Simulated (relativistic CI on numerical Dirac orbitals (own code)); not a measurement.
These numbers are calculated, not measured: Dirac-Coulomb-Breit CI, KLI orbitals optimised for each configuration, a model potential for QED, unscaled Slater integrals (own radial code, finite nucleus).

CI space (outside the closed core [Rn] 5f14): 6d¹⁰7s², 6d¹⁰7s7p, 6d¹⁰7s7d, 6d⁹7s²6f, 6d⁹7s²7p, 6d¹⁰7s7f, 6d¹⁰7s6f, 6d¹⁰7s8s, 6d⁹7s²6g, 6d¹⁰7s8p, 6d¹⁰7p7d, 6d⁹7s²8s, 6d⁹7s²7d, 6d¹⁰7s9s, 6d¹⁰7s8d, 6d¹⁰7s5g, 6d⁹7s²8p, 6d¹⁰6f8s, 6d¹⁰6f7d, 6d¹⁰7s9p, 6d¹⁰7p², 6d⁹6f7p², 6d⁹7p³, 6d¹⁰6f², 6d⁹6f³, 6d⁹6f²7p, 6d¹⁰7d², 6d⁹6f7d², 6d⁹7p7d², 6d¹⁰6f7p, 6d¹⁰5g², 6d⁹5g²6f, 6d⁹5g²7p. Double excitations out of closed p, d and f shells are left out; levels of such configurations are missing from the list, as are those of other unlisted configurations, and high levels can miss mixing partners. These lack a partner that the ground configuration has and come out too high: 6d⁹7s²6g, 6d⁹7s²8s, 6d⁹7s²7d, 6d⁹7s²8p.

At this charge configurations can still be misplaced by up to about 7 % of their energy. Levels and lines within the n = 5 or 6 shells can be off by up to 10 % or somewhat more, and those that change n by about 2 %, since core polarisation is missing.

Outline of the computed level scheme of Og VII. Lowest level of each configuration: 6d¹⁰7s² ¹S0 at 0.0000 eV; 6d¹⁰7s7p ³P°0 at 11.8328 eV; 6d⁹7s²7p ³P°2 at 22.5114 eV; 6d¹⁰7p² ³P0 at 31.1674 eV; 6d¹⁰7s6f ³F°3 at 42.0073 eV; 6d¹⁰7s7d ³D1 at 46.0053 eV; 6d¹⁰7s8s ³S1 at 46.4107 eV; 6d⁹7s²6f ³P°0 at 51.0275 eV; 6d¹⁰7s8p ³P°0 at 51.8529 eV.

Some strong electric-dipole decays among the lowest 44 levels: 6d⁹7s²6f ³D°1 → 6d¹⁰7s² ¹S0 (4.6e+10 s⁻¹); 6d¹⁰7s7d ³D2 → 6d¹⁰7s7p ³P°1 (3.5e+10 s⁻¹); 6d⁹7s²7p ¹P°1 → 6d¹⁰7s² ¹S0 (2.6e+10 s⁻¹); 6d¹⁰7p² ³P1 → 6d¹⁰7s7p ³P°0 (2.5e+10 s⁻¹); 6d¹⁰7s7d ³D1 → 6d¹⁰7s7p ³P°1 (1.7e+10 s⁻¹); 6d⁹7s²7p ³D°1 → 6d¹⁰7s² ¹S0 (1.7e+10 s⁻¹); 6d¹⁰7s8s ³S1 → 6d¹⁰7s7p ³P°2 (1.3e+10 s⁻¹); 6d¹⁰7s7d ³D3 → 6d¹⁰7s7p ³P°2 (1.3e+10 s⁻¹).

LS names give the leading component of a level, which can be under half, so a name can repeat, a term be missing and a line seem to break the LS rules.

The run behind this took 11 s on one thread of Intel Xeon 6975P-C (Granite Rapids). The host was shared with other jobs.
